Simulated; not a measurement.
Reactions of `N=C(F)BS`.

Isolated molecules relaxed with PBE0-D4/def2-TZVP; ΔE leaves out vibrations. CCSD(T)/CBS adds triple-zeta CCSD(T) − MP2 to the extrapolated MP2 energy (def2 sets, frozen cores). This one scheme is used for every species. DFT in def2-TZVPP. For Ge outer-core shells are correlated without core-valence functions, which leaves a few kJ/mol of doubt a bond. Scalar relativity is left out up to krypton. One conformer a species, not always the lowest.

```
                                                           reaction  ωB97X-V (eV)  ωB97M-V (eV)  CCSD(T)/CBS(def2) (eV)
                `N=C(F)BS` + `N[SiH](O)F` → `O[SiH](F)NBS` + `N=CF`         -0.91         -0.91                   -0.90
                                  `N=C(F)BS` + H₂S → `SBS` + `N=CF`         -0.57         -0.56                   -0.57
                              `N=C(F)BS` + `BO` → `OBS` + `BC(=N)F`          0.41          0.43                    0.42
              `N=C(F)BS` + `O=CO[SiH3]` → `[SiH3]OBS` + `N=C(F)C=O`         -0.57         -0.59                   -0.64
         `N=C(F)BS` + `C=[CH][AlH2]` → `BC(=N)F` + `C=[C]([AlH2])S`          1.48          1.51                    1.48
                    `N=C(F)BS` + `C[SiH2]N` → `N[SiH2]CBS` + `N=CF`         -0.04         -0.05                   -0.05
    `N=C(F)BS` + `C[SiH](F)[SiH3]` → `C[SiH](F)BS` + `N=C(F)[SiH3]`          0.41          0.39                    0.38
                              `N=C(F)BS` + `CCO` → `CCOBS` + `N=CF`         -1.14         -1.14                   -1.12
                  `N=C(F)BS` + `C[SiH2]N` → `C[SiH2]BS` + `N=C(N)F`          0.70          0.78                    0.82
`N=C(F)BS` + `N[SiH2][CH2][GeH3]` → `N[SiH2]CBS` + `N=[C](F)[GeH3]`          0.04          0.04                    0.08
```

Largest T1 diagnostic: 0.016, for `O=CO[SiH3]`.

Wall-clock times of runs on species here (3 to 13 atoms): PBE0-D4/def2-TZVPP single point (25 runs), 0.25 to 3.9 s each; B97M-V/def2-TZVPP single point (22 runs), 0.55 to 12 s each; PBE0-D4/def2-TZVP relaxation (25 runs), 0.6 to 93 s each; PBE0-D4/def2-TZVP vibrational analysis (22 runs), 2.9 s to 3 min each. They ran on 2 to 4 threads of various AMD EPYC, Arm Neoverse and Intel Xeon processors (where recorded). Some hosts were shared, so the times are rough. The program was a development build.
